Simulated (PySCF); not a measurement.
A species of formula C7H10N2S has this rotational fingerprint, computed with PBE0/pcSseg-1 in PySCF (dipole) on a GFN2-xTB geometry, gas phase:

```
Rotational constants : A = 2143, B = 856.2, C = 618.9 MHz
Dipole components    : |μa| = 2.62 D, |μb| = 2.93 D, |μc| = 0.00 D
Inertial defect      : -9.51 u·Å²
κ                    : -0.69
```

Question: Which candidate fits, each taken in the one conformer that was computed?
A. `[CH3:1][S:2][c:3]1[cH:4][n:5][n:6][c:7]([CH3:8])[c:9]1[CH3:10]` with C1–S2–C3–C4 1°
B. `[CH2:1]=[CH:2][n:3]1[n:4][c:5]([CH3:6])[cH:7][c:8]1[S:9][CH3:10]` with C1–C2–N3–N4 0°, C7–C8–S9–C10 -1°
C. `[CH3:1][CH2:2][c:3]1[cH:4][cH:5][n:6][n:7][c:8]1[S:9][CH3:10]` with C1–C2–C3–C4 95°, N7–C8–S9–C10 1°
D. `[CH3:1][S:2][c:3]1[cH:4][cH:5][n:6][n:7]1[CH:8]1[CH2:9][CH2:10]1` with C1–S2–C3–C4 2°, N6–N7–C8–C9 36°

Answer: A. It is CSc1cnnc(C)c1C, an asymmetric top. The candidates at the same level (rigid rotor, commonest isotopes):

```tsv
SMILES	A (MHz)	B (MHz)	C (MHz)	μa (D)	μb (D)	μc (D)	Δ (u·Å²)	point group	rotor
CSc1ccnn1C1CC1	2010	871.3	640.9	1.97	1.00	0.03	-42.95	near Cs	asymmetric top
C=Cn1nc(C)cc1SC	1444	1000.0	595.3	2.28	1.67	0.00	-6.38	near Cs	asymmetric top
CSc1cnnc(C)c1C	2143	856.2	618.9	2.62	2.93	0.00	-9.51	near Cs	asymmetric top
CCc1ccnnc1SC	1399	1187	682.3	1.33	2.54	0.41	-46.38	C1	asymmetric top
```

`CCc1ccnnc1SC` has B 39 % too high; `CSc1ccnn1C1CC1` has A 6 % too low; `C=Cn1nc(C)cc1SC` has A 33 % too low. No structure here is proved a minimum.

Timing: 4 timed runs behind this (PBE0/pcSseg-1 NMR shielding; inputs of 20 atoms) needed 43 s to 2.7 min of wall time each, on one thread of AMD EPYC 7B13 or Intel Xeon Platinum 8488C (where recorded). Some hosts were shared, so the times are rough.
